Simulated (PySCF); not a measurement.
A side-by-side comparison of computed properties.

First species: C₄H₉OP.
SMILES with atom numbers: `[CH3:1][CH2:2][PH:3][C:4]([CH3:5])=[O:6]` (hydrogens: H7, H8, H9 on C1; H10, H11 on C2; H12 on P3; H13, H14, H15 on C5)

Structure used (GFN2-xTB), in Å, numbered top down from 1:
```xyz
15
C4H9OP angstrom
C      2.4306   -0.5158    0.0270
C      1.3813    0.1373   -0.8633
P     -0.2368   -0.7777   -0.8285
C     -1.3750    0.6429   -0.4430
C     -2.7368    0.2275    0.0347
O     -1.0466    1.7843   -0.6390
H      3.3791    0.0097   -0.0658
H      2.5851   -1.5563   -0.2550
H      2.1228   -0.4859    1.0711
H      1.1920    1.1722   -0.5632
H      1.7268    0.1487   -1.9011
H     -0.1955   -1.1520    0.5186
H     -2.6827   -0.6857    0.6230
H     -3.3461    0.0302   -0.8474
H     -3.2025    1.0285    0.6042
```

Second species: C4H6F3OP.
Geometry (GFN2-xTB, Å), atoms numbered from 1 in this order:
```xyz
15
C4H6F3OP angstrom
O      1.1887    0.1791   -2.1610
P      0.5624    0.0483   -0.8510
C      1.8032   -0.5598    0.4424
F      2.8240    0.2939    0.5425
F      2.2929   -1.7492    0.0863
F      1.2851   -0.7006    1.6693
C     -0.9969   -0.8696   -0.4886
C     -1.4342    0.2700    0.4595
C     -0.4281    1.3504    0.0022
H     -0.9427   -1.8615   -0.0469
H     -1.6019   -0.9162   -1.3942
H     -2.4756    0.5626    0.3419
H     -1.2660   -0.0025    1.4996
H      0.0323    1.9378    0.7926
H     -0.8476    2.0255   -0.7437
```

Levels: B3LYP/def2-SVPD for dipole moment, HOMO energy, LUMO energy, HOMO–LUMO gap, static isotropic polarisability and electronic spatial extent ⟨r²⟩ about the centre of nuclear charge; TDDFT B3LYP/def2-SVPD for lowest singlet excitation; TDA B3LYP/def2-SVPD for lowest triplet excitation (Tamm–Dancoff); GFN2-xTB for rotational constant A and rotational constant C. Geometries: GFN2-xTB. Each species is one conformer at its optimised geometry, gas phase, non-relativistic unless stated; the electronic structure was computed with PySCF and density fitting.

The conformers computed, where there is a choice (atom-mapped SMILES and torsion angles):
- `[CH3:1][CH2:2][PH:3][C:4]([CH3:5])=[O:6]`: C1–C2–P3–C4 128°, C2–P3–C4–C5 -164°
- `[O:1]=[P:2]1([C:3]([F:4])([F:5])[F:6])[CH2:7][CH2:8][CH2:9]1`: O1–P2–C3–F4 59°

```
                                                         property   column X    column Y
                                                    dipole moment     1.84 D      4.67 D
                                                      HOMO energy   -6.66 eV    -8.18 eV
                                                      LUMO energy   -1.10 eV     0.02 eV
                                                    HOMO–LUMO gap    5.56 eV     8.20 eV
                                        lowest singlet excitation    4.06 eV     7.04 eV
                         lowest triplet excitation (Tamm–Dancoff)    3.45 eV     6.73 eV
                                  static isotropic polarisability    80.3 au     73.1 au
electronic spatial extent ⟨r²⟩ about the centre of nuclear charge  909 bohr²  1199 bohr²
                                            rotational constant A  5.672 GHz   2.025 GHz
                                            rotational constant C  1.403 GHz   1.068 GHz
```

**Question.** Which column belongs to which species?

**Answer.** Column X is the first species and column Y the second. The first has 15 atoms and 56 electrons, the second 15 and 80.

**Question.** How does each property change from the first species to the second?

**Answer.** dipole moment +2.83 D; HOMO energy -1.52 eV; LUMO energy +1.12 eV; HOMO–LUMO gap +2.64 eV; lowest singlet excitation +2.98 eV; lowest triplet excitation (Tamm–Dancoff) +3.28 eV; static isotropic polarisability -7.2 au; electronic spatial extent ⟨r²⟩ about the centre of nuclear charge +290 bohr²; rotational constant A -3.647 GHz; rotational constant C -0.335 GHz.

On the first: The polarisability is 11.90 Å³ as a volume (1 au = 0.148185 Å³), or 1.43 au for each of the 56 electrons. GFN2-xTB frequencies show an imaginary mode (36i cm⁻¹), so this geometry is no minimum at that level.

On the second: No computed singlet falls in the visible range (750 to 380 nm, 1.65 to 3.26 eV); S1 lies 3.78 eV above its blue end. The vertical singlet–triplet gap S1 − T1 is 0.31 eV (TDDFT singlet less Tamm–Dancoff triplet; S1: HOMO→LUMO, weight 0.52, beside HOMO→LUMO+1, weight 0.43; T1: HOMO→LUMO, weight 0.47, beside HOMO→LUMO+1, weight 0.43).

Time and hardware: of two timed runs behind this (TDDFT B3LYP/def2-SVPD; inputs of 15 atoms), the shorter needed 45 s of wall time and the longer 2.1 min, on one thread of Intel Xeon Platinum 8488C (where recorded). Some hosts were shared, so the times are rough.
